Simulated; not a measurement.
The germanium ion Ge3+, 29 electrons, occupied as [Ar] 3d10 4s1 (the NIST ground configuration). All-electron calculation, scalar-relativistic Kohn-Sham, exchange-only r2SCAN, spin-unpolarised, spherical densities, finite nucleus; meta-GGA in the generalised Kohn-Sham scheme; Fermi nuclear charge, rms radius 4.0742 fm. Program: a radial shooting solver on a logarithmic mesh with Libxc functionals.

Normalised radial functions P(r) = r R(r), r in bohr:

r,3s
0.006637,0.2451
0.009822,0.3209
0.01454,0.3952
0.02169,0.4395
0.03209,0.3996
0.0475,0.2116
0.07029,-0.1542
0.104,-0.5868
0.154,-0.7526
0.2278,-0.2762
0.3399,0.7422
0.503,1.4009
0.7444,1.1359
1.102,0.4722
1.63,0.0907
2.413,0.0064
3.571,0.0001
5.327,0.0000

3s: eigenvalue -207.10 eV, 2 radial nodes at r = 0.0608, 0.257 bohr, <r> = 0.623 bohr, 90 % of the charge inside 0.931 bohr.

The run behind this took 0.08 s (wall time) on one thread (processor not recorded).
